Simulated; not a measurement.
# Nudged elastic band run: CH₈ClFOSi

Input file:

```yaml
crystal:
  periodic: [false, false, false]
  atoms:
    - { symbol: Si, position_ang: [0.132641, 1.432425, -0.086353] }
    - { symbol: C, position_ang: [1.3594, 0.064195, -0.428197] }
    - { symbol: H, position_ang: [-0.436782, 2.041256, -1.313633] }
    - { symbol: H, position_ang: [-0.940726, 1.008993, 0.860586] }
    - { symbol: Cl, position_ang: [1.160316, 2.946628, 0.920841] }
    - { symbol: H, position_ang: [-1.483852, -1.127241, -0.55311] }
    - { symbol: F, position_ang: [-1.472891, -0.599789, -1.344007] }
    - { symbol: H, position_ang: [-0.398176, -2.138887, 1.016176] }
    - { symbol: O, position_ang: [-1.304795, -1.838211, 0.878448] }
    - { symbol: H, position_ang: [0.870428, -0.711043, -1.034205] }
    - { symbol: H, position_ang: [2.220327, 0.460792, -0.987013] }
    - { symbol: H, position_ang: [1.741363, -0.36898, 0.509453] }
    - { symbol: H, position_ang: [-1.447151, -1.170138, 1.560914] }
basis:
  gaussian: { orbitals: def2-SVP }
hamiltonian:
  xc: pbe0
  dispersion: d4
neb:
  order_check: false
  images: 9
  f_tol: 0.03
  max_iterations: 60
  final_atoms:
    - { symbol: Si, position_ang: [-0.73269864, 1.73332329, 0.17070462] }
    - { symbol: C, position_ang: [1.74264104, -1.36736273, -0.20624321] }
    - { symbol: H, position_ang: [-2.16480517, 1.88457833, 0.50766817] }
    - { symbol: H, position_ang: [0.16540578, 1.16517036, 1.19337815] }
    - { symbol: Cl, position_ang: [-0.04880945, 3.65200808, -0.20194791] }
    - { symbol: H, position_ang: [-1.28934856, -0.96780414, -0.39303258] }
    - { symbol: F, position_ang: [-0.55990002, 0.96671609, -1.2605343] }
    - { symbol: H, position_ang: [0.89001577, -1.63210547, 0.43342408] }
    - { symbol: O, position_ang: [-1.56547035, -0.74320683, 0.50513032] }
    - { symbol: H, position_ang: [2.16979065, -2.27564537, -0.65369196] }
    - { symbol: H, position_ang: [1.40709319, -0.68482784, -0.9991001] }
    - { symbol: H, position_ang: [2.50804191, -0.86680611, 0.40321422] }
    - { symbol: H, position_ang: [-2.52185416, -0.86403765, 0.50093049] }
  initial_path:
    images:
      - { positions_ang: [[0.132641, 1.432425, -0.086353], [1.3594, 0.064195, -0.428197], [-0.436782, 2.041256, -1.313633], [-0.940726, 1.008993, 0.860586], [1.160316, 2.946628, 0.920841], [-1.483852, -1.127241, -0.55311], [-1.472891, -0.599789, -1.344007], [-0.398176, -2.138887, 1.016176], [-1.304795, -1.838211, 0.878448], [0.870428, -0.711043, -1.034205], [2.220327, 0.460792, -0.987013], [1.741363, -0.36898, 0.509453], [-1.447151, -1.170138, 1.560914]] }
      - { positions_ang: [[0.05273605, 1.40249189, -0.10442569], [1.3259002, -0.01355562, -0.38284696], [-0.42386445, 2.00050741, -1.35244509], [-0.98447606, 1.05354842, 0.88301868], [1.14150238, 2.89264091, 0.86688141], [-1.49130731, -1.10321937, -0.49751315], [-1.50392341, -0.47814339, -1.25717989], [-0.3002265, -1.91463134, 0.87643142], [-1.2273688, -1.82225475, 0.81371771], [0.92813227, -0.79167858, -1.0182436], [2.16259685, 0.44116188, -0.91326924], [1.72907872, -0.42308024, 0.55218046], [-1.40867793, -1.24378721, 1.53359393]] }
      - { positions_ang: [[-0.0271689, 1.37255878, -0.12249838], [1.29240041, -0.09130623, -0.33749691], [-0.41094691, 1.95975882, -1.39125718], [-1.02822612, 1.09810384, 0.90545136], [1.12268876, 2.83865381, 0.81292183], [-1.49876263, -1.07919774, -0.4419163], [-1.53495583, -0.35649779, -1.17035279], [-0.20227699, -1.69037569, 0.73668685], [-1.1499426, -1.8062985, 0.74898741], [0.98583653, -0.87231416, -1.0022822], [2.10486669, 0.42153176, -0.83952547], [1.71679444, -0.47718048, 0.59490793], [-1.37020486, -1.31743642, 1.50627386]] }
      - { positions_ang: [[-0.10707385, 1.34262567, -0.14057107], [1.25890061, -0.16905685, -0.29214687], [-0.39802936, 1.91901024, -1.43006927], [-1.07197619, 1.14265926, 0.92788404], [1.10387515, 2.78466672, 0.75896224], [-1.50621794, -1.05517611, -0.38631945], [-1.56598824, -0.23485218, -1.08352568], [-0.10432749, -1.46612003, 0.59694227], [-1.07251639, -1.79034225, 0.68425712], [1.0435408, -0.95294975, -0.9863208], [2.04713654, 0.40190164, -0.76578171], [1.70451017, -0.53128072, 0.63763539], [-1.33173179, -1.39108563, 1.47895379]] }
      - { positions_ang: [[-0.1869788, 1.31269256, -0.15864376], [1.22540082, -0.24680747, -0.24679682], [-0.38511181, 1.87826165, -1.46888136], [-1.11572625, 1.18721468, 0.95031672], [1.08506153, 2.73067962, 0.70500266], [-1.51367326, -1.03115449, -0.3307226], [-1.59702066, -0.11320657, -0.99669858], [-0.00637799, -1.24186437, 0.4571977], [-0.99509019, -1.774386, 0.61952683], [1.10124506, -1.03358533, -0.9703594], [1.98940638, 0.38227152, -0.69203795], [1.69222589, -0.58538097, 0.68036286], [-1.29325872, -1.46473484, 1.45163372]] }
      - { positions_ang: [[-0.26688376, 1.28275946, -0.17671646], [1.19190102, -0.32455808, -0.20144678], [-0.37219427, 1.83751306, -1.50769346], [-1.15947631, 1.2317701, 0.97274939], [1.06624791, 2.67669253, 0.65104307], [-1.52112857, -1.00713286, -0.27512575], [-1.62805307, 0.00843903, -0.90987147], [0.09157152, -1.01760871, 0.31745312], [-0.91766399, -1.75842975, 0.55479654], [1.15894933, -1.11422091, -0.954398], [1.93167623, 0.3626414, -0.61829419], [1.67994161, -0.63948121, 0.72309032], [-1.25478565, -1.53838406, 1.42431365]] }
      - { positions_ang: [[-0.36004673, 1.37287222, -0.10723224], [1.30204903, -0.53311901, -0.20240606], [-0.73071645, 1.84692611, -1.10462113], [-0.89449989, 1.21845015, 1.01687515], [0.84323644, 2.87175564, 0.48044488], [-1.47477257, -0.99926711, -0.29870712], [-1.41442246, 0.20009444, -0.98000404], [0.25126037, -1.14050807, 0.34064731], [-1.04722526, -1.55538517, 0.54486329], [1.36111759, -1.3465058, -0.89425679], [1.82675962, 0.15314755, -0.69445537], [1.84556167, -0.68494619, 0.6591151], [-1.50819935, -1.40351477, 1.23963702]] }
      - { positions_ang: [[-0.45320971, 1.46298499, -0.03774802], [1.41219703, -0.74167994, -0.20336535], [-1.08923863, 1.85633917, -0.70154881], [-0.62952347, 1.2051302, 1.0610009], [0.62022497, 3.06681875, 0.30984668], [-1.42841657, -0.99140137, -0.32228848], [-1.20079185, 0.39174986, -1.0501366], [0.41094922, -1.26340742, 0.3638415], [-1.17678653, -1.35234058, 0.53493005], [1.56328586, -1.5787907, -0.83411558], [1.72184301, -0.0563463, -0.77061655], [2.01118173, -0.73041117, 0.59513988], [-1.76161305, -1.26864549, 1.05496038]] }
      - { positions_ang: [[-0.54637268, 1.55309776, 0.03173619], [1.52234504, -0.95024087, -0.20432464], [-1.44776081, 1.86575222, -0.29847648], [-0.36454705, 1.19181026, 1.10512665], [0.39721349, 3.26188186, 0.13924849], [-1.38206057, -0.98353563, -0.34586985], [-0.98716124, 0.58340527, -1.12026917], [0.57063807, -1.38630677, 0.38703569], [-1.3063478, -1.149296, 0.5249968], [1.76545412, -1.81107559, -0.77397437], [1.6169264, -0.26584015, -0.84677774], [2.17680179, -0.77587615, 0.53116466], [-2.01502675, -1.13377621, 0.87028375]] }
      - { positions_ang: [[-0.63953566, 1.64321053, 0.10122041], [1.63249304, -1.1588018, -0.20528392], [-1.80628299, 1.87516527, 0.10459584], [-0.09957063, 1.17849031, 1.1492524], [0.17420202, 3.45694497, -0.03134971], [-1.33570456, -0.97566989, -0.36945121], [-0.77353063, 0.77506068, -1.19040173], [0.73032692, -1.50920612, 0.41022989], [-1.43590908, -0.94625142, 0.51506356], [1.96762239, -2.04336048, -0.71383316], [1.5120098, -0.475334, -0.92293892], [2.34242185, -0.82134113, 0.46718944], [-2.26844045, -0.99890693, 0.68560712]] }
      - { positions_ang: [[-0.73269864, 1.73332329, 0.17070462], [1.74264104, -1.36736273, -0.20624321], [-2.16480517, 1.88457833, 0.50766817], [0.16540578, 1.16517036, 1.19337815], [-0.04880945, 3.65200808, -0.20194791], [-1.28934856, -0.96780414, -0.39303258], [-0.55990002, 0.96671609, -1.2605343], [0.89001577, -1.63210547, 0.43342408], [-1.56547035, -0.74320683, 0.50513032], [2.16979065, -2.27564537, -0.65369196], [1.40709319, -0.68482784, -0.9991001], [2.50804191, -0.86680611, 0.40321422], [-2.52185416, -0.86403765, 0.50093049]] }
```

Launched with:

```bash
$ dft run input.yaml --threads 2 --pin off --max-ram 3072MiB --backend cpu --events-out ev --progress --plain --runs-dir out
```

Output, in part (warnings, iteration lines, the closing report on the highest movable image, with atoms numbered from 0):

```
NEB end point (image 0): max|allowed force component| = 1.989e-2 eV/Å (the criterion of neb.relax_end_points is 1.000e-2)
NEB end point (image 10): max|allowed force component| = 2.236e-2 eV/Å (the criterion of neb.relax_end_points is 1.000e-2)
NEB iter   1: max|band force component| = 2.262e1 eV/Å  barrier→ = 12.7547 eV  barrier← = 13.6871 eV  Δτ_max = 0.2000 Å  (289 SCF iters)
NEB iter   2: max|band force component| = 8.824e0 eV/Å  barrier→ = 4.3841 eV  barrier← = 5.3165 eV  Δτ_max = 0.2000 Å  (265 SCF iters)
NEB iter   3: max|band force component| = 4.425e0 eV/Å  barrier→ = 2.0102 eV  barrier← = 2.9426 eV  Δτ_max = 0.2000 Å  (250 SCF iters)
NEB iter   4: max|band force component| = 2.642e0 eV/Å  barrier→ = 2.5101 eV  barrier← = 3.4425 eV  Δτ_max = 0.2000 Å  (255 SCF iters)
NEB iter   5: max|band force component| = 3.563e0 eV/Å  barrier→ = 2.2603 eV  barrier← = 3.1927 eV  Δτ_max = 0.0997 Å  (254 SCF iters)
NEB iter   6: max|band force component| = 2.896e0 eV/Å  barrier→ = 2.3198 eV  barrier← = 3.2522 eV  Δτ_max = 0.1014 Å  (249 SCF iters)
NEB iter   7: max|band force component| = 1.661e0 eV/Å  barrier→ = 2.0550 eV  barrier← = 2.9874 eV  Δτ_max = 0.1012 Å  (253 SCF iters)
NEB iter   8: max|band force component| = 2.146e0 eV/Å  barrier→ = 1.8063 eV  barrier← = 2.7387 eV  Δτ_max = 0.0501 Å  (250 SCF iters)
NEB iter   9: max|band force component| = 1.391e0 eV/Å  barrier→ = 1.6048 eV  barrier← = 2.5372 eV  Δτ_max = 0.0503 Å  (248 SCF iters)
NEB iter  10: max|band force component| = 1.066e0 eV/Å  barrier→ = 1.4071 eV  barrier← = 2.3395 eV  Δτ_max = 0.1005 Å  (252 SCF iters)
NEB iter  11: max|band force component| = 1.071e0 eV/Å  barrier→ = 1.4344 eV  barrier← = 2.3668 eV  Δτ_max = 0.1023 Å  (248 SCF iters)
NEB iter  12: max|band force component| = 2.095e0 eV/Å  barrier→ = 1.7691 eV  barrier← = 2.7015 eV  Δτ_max = 0.0502 Å  (253 SCF iters)
NEB iter  13: max|band force component| = 1.330e0 eV/Å  barrier→ = 1.7138 eV  barrier← = 2.6462 eV  Δτ_max = 0.0501 Å  (255 SCF iters)
NEB iter  14: max|band force component| = 5.806e-1 eV/Å  barrier→ = 1.6816 eV  barrier← = 2.6140 eV  Δτ_max = 0.1006 Å  (256 SCF iters)
NEB iter  15: max|band force component| = 1.165e0 eV/Å  barrier→ = 1.5793 eV  barrier← = 2.5117 eV  Δτ_max = 0.0502 Å  (246 SCF iters)
NEB iter  16: max|band force component| = 1.106e0 eV/Å  barrier→ = 1.4674 eV  barrier← = 2.3998 eV  Δτ_max = 0.0506 Å  (243 SCF iters)
NEB iter  17: max|band force component| = 1.036e0 eV/Å  barrier→ = 1.3284 eV  barrier← = 2.2608 eV  Δτ_max = 0.1016 Å  (245 SCF iters)
NEB iter  18: max|band force component| = 1.221e0 eV/Å  barrier→ = 1.0991 eV  barrier← = 2.0315 eV  Δτ_max = 0.0502 Å  (251 SCF iters)
NEB iter  19: max|band force component| = 7.474e-1 eV/Å  barrier→ = 0.9473 eV  barrier← = 1.8797 eV  Δτ_max = 0.0508 Å  (251 SCF iters)
NEB iter  20: max|band force component| = 8.145e-1 eV/Å  barrier→ = 1.0324 eV  barrier← = 1.9648 eV  Δτ_max = 0.1022 Å  (242 SCF iters)
NEB iter  21: max|band force component| = 6.285e-1 eV/Å  barrier→ = 1.2370 eV  barrier← = 2.1694 eV  CI = image 2  Δτ_max = 0.2000 Å  (254 SCF iters)
NEB iter  22: max|band force component| = 2.932e0 eV/Å  barrier→ = 1.7562 eV  barrier← = 2.6886 eV  CI = image 2  Δτ_max = 0.0999 Å  (248 SCF iters)
NEB iter  23: max|band force component| = 1.058e0 eV/Å  barrier→ = 1.5730 eV  barrier← = 2.5054 eV  CI = image 2  Δτ_max = 0.1958 Å  (248 SCF iters)
NEB iter  24: max|band force component| = 1.318e0 eV/Å  barrier→ = 1.5787 eV  barrier← = 2.5111 eV  CI = image 2  Δτ_max = 0.1003 Å  (250 SCF iters)
NEB iter  25: max|band force component| = 1.093e0 eV/Å  barrier→ = 1.5159 eV  barrier← = 2.4483 eV  CI = image 2  Δτ_max = 0.1990 Å  (250 SCF iters)
NEB iter  26: max|band force component| = 3.760e-1 eV/Å  barrier→ = 1.4613 eV  barrier← = 2.3937 eV  CI = image 2  Δτ_max = 0.1983 Å  (250 SCF iters)
NEB iter  27: max|band force component| = 5.713e-1 eV/Å  barrier→ = 1.4723 eV  barrier← = 2.4047 eV  CI = image 2  Δτ_max = 0.1001 Å  (253 SCF iters)
NEB iter  28: max|band force component| = 4.728e-1 eV/Å  barrier→ = 1.4545 eV  barrier← = 2.3870 eV  CI = image 2  Δτ_max = 0.1003 Å  (251 SCF iters)
NEB iter  29: max|band force component| = 2.308e-1 eV/Å  barrier→ = 1.4441 eV  barrier← = 2.3765 eV  CI = image 2  Δτ_max = 0.1991 Å  (250 SCF iters)
NEB iter  30: max|band force component| = 1.737e-1 eV/Å  barrier→ = 1.4395 eV  barrier← = 2.3719 eV  CI = image 2  Δτ_max = 0.1300 Å  (247 SCF iters)
NEB iter  31: max|band force component| = 1.345e-1 eV/Å  barrier→ = 1.4343 eV  barrier← = 2.3667 eV  CI = image 2  Δτ_max = 0.0950 Å  (248 SCF iters)
NEB iter  32: max|band force component| = 9.519e-2 eV/Å  barrier→ = 1.4331 eV  barrier← = 2.3655 eV  CI = image 2  Δτ_max = 0.1893 Å  (243 SCF iters)
NEB iter  33: max|band force component| = 6.142e-2 eV/Å  barrier→ = 1.4327 eV  barrier← = 2.3651 eV  CI = image 2  Δτ_max = 0.1064 Å  (237 SCF iters)
NEB iter  34: max|band force component| = 7.027e-2 eV/Å  barrier→ = 1.4323 eV  barrier← = 2.3647 eV  CI = image 2  Δτ_max = 0.0532 Å  (243 SCF iters)
NEB iter  35: max|band force component| = 4.589e-2 eV/Å  barrier→ = 1.4320 eV  barrier← = 2.3644 eV  CI = image 2  Δτ_max = 0.0537 Å  (239 SCF iters)
NEB iter  36: max|band force component| = 3.042e-1 eV/Å  barrier→ = 1.4318 eV  barrier← = 2.3642 eV  CI = image 2  Δτ_max = 0.0266 Å  (238 SCF iters)
NEB iter  37: max|band force component| = 6.977e-2 eV/Å  barrier→ = 1.4316 eV  barrier← = 2.3640 eV  CI = image 2  Δτ_max = 0.0534 Å  (239 SCF iters)
NEB iter  38: max|band force component| = 6.214e-2 eV/Å  barrier→ = 1.4316 eV  barrier← = 2.3640 eV  CI = image 2  Δτ_max = 0.0533 Å  (240 SCF iters)
NEB iter  39: max|band force component| = 7.114e-2 eV/Å  barrier→ = 1.4316 eV  barrier← = 2.3640 eV  CI = image 2  Δτ_max = 0.0532 Å  (236 SCF iters)
NEB iter  40: max|band force component| = 6.264e-2 eV/Å  barrier→ = 1.4316 eV  barrier← = 2.3640 eV  CI = image 2  Δτ_max = 0.0533 Å  (236 SCF iters)
NEB iter  41: max|band force component| = 7.020e-2 eV/Å  barrier→ = 1.4316 eV  barrier← = 2.3640 eV  CI = image 2  Δτ_max = 0.0266 Å  (234 SCF iters)
NEB iter  42: max|band force component| = 9.132e-2 eV/Å  barrier→ = 1.4316 eV  barrier← = 2.3640 eV  CI = image 2  Δτ_max = 0.0266 Å  (225 SCF iters)
NEB iter  43: max|band force component| = 9.373e-2 eV/Å  barrier→ = 1.4316 eV  barrier← = 2.3640 eV  CI = image 2  Δτ_max = 0.0266 Å  (228 SCF iters)
NEB iter  44: max|band force component| = 9.406e-2 eV/Å  barrier→ = 1.4316 eV  barrier← = 2.3640 eV  CI = image 2  Δτ_max = 0.0533 Å  (230 SCF iters)
NEB iter  45: max|band force component| = 6.432e-2 eV/Å  barrier→ = 1.4316 eV  barrier← = 2.3640 eV  CI = image 2  Δτ_max = 0.1067 Å  (228 SCF iters)
NEB iter  46: max|band force component| = 1.494e-1 eV/Å  barrier→ = 1.4316 eV  barrier← = 2.3640 eV  CI = image 2  Δτ_max = 0.0531 Å  (227 SCF iters)
NEB iter  47: max|band force component| = 1.153e-1 eV/Å  barrier→ = 1.4316 eV  barrier← = 2.3640 eV  CI = image 2  Δτ_max = 0.0533 Å  (227 SCF iters)
NEB iter  48: max|band force component| = 4.632e-2 eV/Å  barrier→ = 1.4316 eV  barrier← = 2.3640 eV  CI = image 2  Δτ_max = 0.1063 Å  (208 SCF iters)
NEB iter  49: max|band force component| = 6.252e-2 eV/Å  barrier→ = 1.4316 eV  barrier← = 2.3640 eV  CI = image 2  Δτ_max = 0.0532 Å  (226 SCF iters)
NEB iter  50: max|band force component| = 6.476e-2 eV/Å  barrier→ = 1.4316 eV  barrier← = 2.3640 eV  CI = image 2  Δτ_max = 0.0532 Å  (228 SCF iters)
NEB iter  51: max|band force component| = 6.732e-2 eV/Å  barrier→ = 1.4316 eV  barrier← = 2.3640 eV  CI = image 2  Δτ_max = 0.0533 Å  (222 SCF iters)
NEB iter  52: max|band force component| = 6.506e-2 eV/Å  barrier→ = 1.4316 eV  barrier← = 2.3640 eV  CI = image 2  Δτ_max = 0.1070 Å  (214 SCF iters)
NEB iter  53: max|band force component| = 4.844e-2 eV/Å  barrier→ = 1.4316 eV  barrier← = 2.3640 eV  CI = image 2  Δτ_max = 0.1947 Å  (206 SCF iters)
NEB iter  54: max|band force component| = 6.258e-2 eV/Å  barrier→ = 1.4316 eV  barrier← = 2.3640 eV  CI = image 2  Δτ_max = 0.0309 Å  (211 SCF iters)
NEB iter  55: max|band force component| = 4.633e-2 eV/Å  barrier→ = 1.4316 eV  barrier← = 2.3640 eV  CI = image 2  Δτ_max = 0.0464 Å  (182 SCF iters)
NEB iter  56: max|band force component| = 2.385e-2 eV/Å  barrier→ = 1.4316 eV  barrier← = 2.3640 eV  CI = image 2  Δτ_max = 0.0000 Å  (456 SCF iters)
Total energy: -26307.73308623 eV, -966.7913588971 hartree
Atom 0 at    -0.296469     1.114762    -0.213787 Å, force     0.000038     0.000018     0.000023 eV/Å
Atom 1 at     1.165960    -0.322262    -0.223774 Å, force    -0.000055     0.000010     0.000017 eV/Å
Atom 2 at    -0.294941     2.024988    -1.383420 Å, force    -0.000007    -0.000003     0.000014 eV/Å
Atom 3 at    -1.336481     1.103807     0.858887 Å, force     0.000009     0.000005    -0.000016 eV/Å
Atom 4 at     1.055866     2.343725     0.974253 Å, force    -0.000005    -0.000005     0.000005 eV/Å
Atom 5 at    -1.411102    -1.171789    -0.148264 Å, force     0.000044    -0.000036    -0.000018 eV/Å
Atom 6 at    -1.301957    -0.051327    -1.140565 Å, force    -0.000005    -0.000059    -0.000034 eV/Å
Atom 7 at     0.056046    -0.902272     0.368141 Å, force     0.000002    -0.000043    -0.000003 eV/Å
Atom 8 at    -0.924816    -1.620506     0.624556 Å, force    -0.000080     0.000212     0.000016 eV/Å
Atom 9 at     1.174941    -1.288306    -0.760935 Å, force    -0.000004     0.000004    -0.000016 eV/Å
Atom 10 at     1.576812     0.362924    -0.988835 Å, force     0.000018     0.000003    -0.000009 eV/Å
Atom 11 at     1.887608    -0.294468     0.601753 Å, force     0.000012     0.000004    -0.000006 eV/Å
Atom 12 at    -1.351365    -1.299276     1.431889 Å, force     0.000033    -0.000107     0.000028 eV/Å
Dipole moment:    -0.188851    -0.843320     0.141623 e Å
```

The run converged. The profile has 2 maxima (images 2, 7) with wells between them (image 5): this band takes more than one step, which may be the mechanism or a detour left from its start path. A structure lower than the last end lies on the path between it and the top, so the climb from that side starts below the end, which may itself be a saddle point or a shallow side well. Neighbouring images differ by up to 1.5 eV, so the band resolves the path poorly. A vibrational analysis at the climbing image gives one clearly imaginary mode, 999i cm⁻¹: a first-order saddle point. The orbitals stay closed-shell, which can raise the energy where a bond breaks towards radicals; this wasn't checked here.

Final band (atoms are numbered from 1 in the order of the input):

| image | path coordinate (Å) | energy (eV) | Si1–C2 (Å) | H6–F7 (Å) | H8–O9 (Å) |
| --- | --- | --- | --- | --- | --- |
| 0 | 0.00 | 0.00 | 1.87 | 0.95 | 0.97 |
| 1 | 1.20 | 0.16 | 1.89 | 0.96 | 0.97 |
| 2 | 2.40 | 1.43 | 2.05 | 1.50 | 1.24 |
| 3 | 4.04 | -0.08 | 3.16 | 1.88 | 2.11 |
| 4 | 5.68 | -0.81 | 3.90 | 2.17 | 2.49 |
| 5 | 7.32 | -0.89 | 4.30 | 2.36 | 2.71 |
| 6 | 8.96 | -0.86 | 4.47 | 2.11 | 2.50 |
| 7 | 10.59 | -0.83 | 4.17 | 2.03 | 2.44 |
| 8 | 12.23 | -0.84 | 3.79 | 2.07 | 2.53 |
| 9 | 13.87 | -0.94 | 3.84 | 2.25 | 2.65 |
| 10 | 15.51 | -0.93 | 3.99 | 2.24 | 2.61 |

Time of the run: 17 min on 2 threads of AMD EPYC 9R14 (Zen 4) (shared host), peak memory 0.31 GiB.
